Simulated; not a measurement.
Reactions of CH$_{7}$AlSSi (`[CH3][AlH][SiH2]S`).

Isolated molecules relaxed with PBE0-D4/def2-TZVP; ΔE leaves out vibrations. CBS: MP2 limit from def2 TZ/QZ plus the TZ coupled-cluster correction, frozen cores. This one scheme is used for every species. Functionals use def2-TZVPP. Triplets are unrestricted, without spin–orbit coupling. def2 core potentials past Kr. For Ge, In outer-core shells are correlated without core-valence functions, which leaves a few kJ/mol of doubt a bond. Scalar relativity is left out up to krypton. One conformer a species, not always the lowest.

```csv
reaction,MP2/CBS(def2) (kcal/mol),ωB97X-V (kcal/mol),CCSD(T)/CBS(def2) (kcal/mol)
`[CH3][AlH][SiH2]S` + H₂ → `[AlH2][SiH2]S` + CH₄,-4.1,-6.3,-5.3
`[CH3][AlH][SiH2]S` + H₂ → `[CH3][AlH][SiH3]` + H₂S,11.2,7.6,8.7
`[CH3][AlH][SiH2]S` + `[CH3][In]([NH2])[NH2]` → `[NH2][AlH][SiH2]S` + `[CH3][In]([CH3])[NH2]`,-17.7,-17.4,-17.3
`[CH3][AlH][SiH2]S` + `CCCC#N` → `CCC[SiH2]S` + `[CH3][AlH][C]#N`,-20.9,-17.2,-18.8
`[CH3][AlH][SiH2]S` + `CCBO` → `CC[BH][AlH][CH3]` + `O[SiH2]S`,19.7,21.1,20.5
`[CH3][AlH][SiH2]S` + `[SiH3]S` → `[SiH3]S[SiH2]S` + `[CH3][AlH2]`,-18.1,-14.3,-14.9
`[CH3][AlH][SiH2]S` → `[CH2]` (triplet) + `[AlH2][SiH2]S`,118.5,116.7,114.9
`[CH3][AlH][SiH2]S` + `CO[SiH](Cl)[GeH3]` → `C[O][AlH][SiH2]S` + `C[SiH](Cl)[GeH3]`,-13.7,-13.2,-13.1
`[CH3][AlH][SiH2]S` + NH₃ → `[NH2][AlH][SiH2]S` + CH₄,-25.8,-25.2,-25.3
`[CH3][AlH][SiH2]S` → `[CH3][AlH][S][SiH3]`,-33.2,-29.7,-30.4
```

Largest T1 diagnostic: 0.013, for `[CH3][In]([NH2])[NH2]`.

Wall times of runs on species here (2 to 15 atoms): PBE0-D4/def2-TZVPP single point (24 runs), 0.05 to 13 s each on 2 to 4 threads, plus one NVIDIA H100 GPU for one of the runs; PBE0-D4/def2-TZVP vibrational analysis (18 runs), 0.15 s to 4 min each on 2 to 4 threads. They ran on various AMD EPYC, Arm Neoverse and Intel Xeon processors (where recorded). Some hosts and some GPUs were shared with other jobs. The program was a development build.
